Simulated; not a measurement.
Species: the hassium ion Hs15+. Configuration: [Rn] 5f7. All-electron calculation, Dirac Kohn-Sham, LDA (Slater exchange, Perdew-Wang correlation), spin-unpolarised, spherical densities, point nucleus; open shells fill j = l - 1/2 first. Program: a radial shooting solver on a logarithmic mesh with Libxc functionals.

Normalised radial functions P(r) = r R(r) (large component), r in bohr:

| r | 5d5/2 | 6p1/2 |
|---|---|---|
| 0.002254 | 0.0004 | 0.0767 |
| 0.002603 | 0.0006 | 0.0861 |
| 0.003006 | 0.0008 | 0.0967 |
| 0.003472 | 0.0012 | 0.1088 |
| 0.004009 | 0.0018 | 0.1223 |
| 0.00463 | 0.0027 | 0.1374 |
| 0.005348 | 0.0040 | 0.1541 |
| 0.006176 | 0.0060 | 0.1724 |
| 0.007132 | 0.0087 | 0.1919 |
| 0.008237 | 0.0127 | 0.2123 |
| 0.009513 | 0.0185 | 0.2327 |
| 0.01099 | 0.0266 | 0.2521 |
| 0.01269 | 0.0380 | 0.2687 |
| 0.01454 | 0.0529 | 0.2799 |
| 0.01679 | 0.0741 | 0.2843 |
| 0.01939 | 0.1026 | 0.2778 |
| 0.02239 | 0.1400 | 0.2567 |
| 0.02586 | 0.1879 | 0.2175 |
| 0.02986 | 0.2473 | 0.1577 |
| 0.03449 | 0.3182 | 0.0764 |
| 0.03983 | 0.3983 | -0.0236 |
| 0.046 | 0.4825 | -0.1351 |
| 0.05312 | 0.5616 | -0.2452 |
| 0.06135 | 0.6220 | -0.3352 |
| 0.07085 | 0.6454 | -0.3829 |
| 0.08183 | 0.6118 | -0.3667 |
| 0.0945 | 0.5031 | -0.2725 |
| 0.1091 | 0.3097 | -0.1026 |
| 0.126 | 0.0390 | 0.1179 |
| 0.1444 | -0.2607 | 0.3279 |
| 0.1668 | -0.5726 | 0.4885 |
| 0.1926 | -0.8072 | 0.5215 |
| 0.2224 | -0.8895 | 0.3882 |
| 0.2569 | -0.7664 | 0.1013 |
| 0.2967 | -0.4297 | -0.2653 |
| 0.3426 | 0.0698 | -0.5903 |
| 0.3957 | 0.6288 | -0.7443 |
| 0.457 | 1.1186 | -0.6420 |
| 0.5278 | 1.4275 | -0.2848 |
| 0.6095 | 1.5004 | 0.2314 |
| 0.7039 | 1.3553 | 0.7515 |
| 0.8129 | 1.0683 | 1.1239 |
| 0.9388 | 0.7369 | 1.2598 |
| 1.084 | 0.4428 | 1.1596 |
| 1.252 | 0.2292 | 0.9001 |
| 1.435 | 0.1057 | 0.6080 |
| 1.657 | 0.0388 | 0.3385 |
| 1.913 | 0.0115 | 0.1557 |
| 2.21 | 0.0027 | 0.0579 |
| 2.552 | 0.0005 | 0.0169 |
| 2.947 | 0.0001 | 0.0038 |
| 3.404 | 0.0000 | 0.0006 |
| 3.931 | 0.0000 | 0.0001 |

5d5/2: eigenvalue -506.50 eV, 2 radial nodes at r = 0.128, 0.336 bohr, <r> = 0.627 bohr, 90 % of the charge inside 0.898 bohr. 6p1/2: eigenvalue -335.90 eV, 4 radial nodes at r = 0.0386, 0.117, 0.268, 0.573 bohr, <r> = 0.977 bohr, 90 % of the charge inside 1.36 bohr.

Time and hardware: the calculation behind this took 0.24 s on one thread (processor not recorded).
